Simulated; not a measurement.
Values are calculated unless marked as measured or tabulated.
All-electron atom: Th III in [Rn] 5f1 6d1 (the NIST ground configuration). Code: a radial shooting solver on a logarithmic mesh with Libxc functionals. Model: scalar-relativistic Kohn-Sham, SCAN, spin-polarised, spherical densities, finite nucleus; open shells are filled with parallel spins first (spin-orbit coupling, left out, can overturn this in heavy ions); meta-GGA in the generalised Kohn-Sham scheme; Fermi nuclear charge, rms radius 5.7848 fm.

Unscreened Slater integrals over Kohn-Sham orbitals (hartree). They are taken over the spin-up orbitals.

\begin{tabular}{lr}
integral & value \\ \hline
F0(5f,5f) & 0.55331 \\
F2(5f,5f) & 0.26676 \\
F4(5f,5f) & 0.17066 \\
F6(5f,5f) & 0.12396 \\
F0(5f,6d) & 0.37709 \\
F2(5f,6d) & 0.14437 \\
F4(5f,6d) & 0.082732 \\
G1(5f,6d) & 0.10990 \\
G3(5f,6d) & 0.077425 \\
G5(5f,6d) & 0.057006 \\
F0(5f,6p) & 0.50039 \\
F2(5f,6p) & 0.23823 \\
G2(5f,6p) & 0.18461 \\
G4(5f,6p) & 0.13149 \\
F0(5f,6s) & 0.56282 \\
G3(5f,6s) & 0.19402 \\
F0(6d,6d) & 0.31807 \\
F2(6d,6d) & 0.17100 \\
F4(6d,6d) & 0.11466 \\
F0(6d,6p) & 0.36901 \\
F2(6d,6p) & 0.17491 \\
G1(6d,6p) & 0.18692 \\
G3(6d,6p) & 0.11781 \\
F0(6d,6s) & 0.38461 \\
G2(6d,6s) & 0.090212 \\
F0(6p,6p) & 0.47266 \\
F2(6p,6p) & 0.25840 \\
F0(6p,6s) & 0.51539 \\
G1(6p,6s) & 0.32276 \\
F0(6s,6s) & 0.57850 \\
\end{tabular}

Derived for the open shells (J is the average intra-shell exchange parameter used in DFT+U). 5f: F4/F2 = 0.640, F6/F2 = 0.465, J = (286 F2 + 195 F4 + 250 F6)/6435 = 0.02184 hartree. 6d: Racah B = F2/49 - 5 F4/441 = 0.002190 hartree, C = 35 F4/441 = 0.009100 hartree, C/B = 4.16, F4/F2 = 0.670, J = (F2 + F4)/14 = 0.02040 hartree.

Time and hardware: the calculation behind this took 0.27 s of wall time on one thread (processor not recorded).
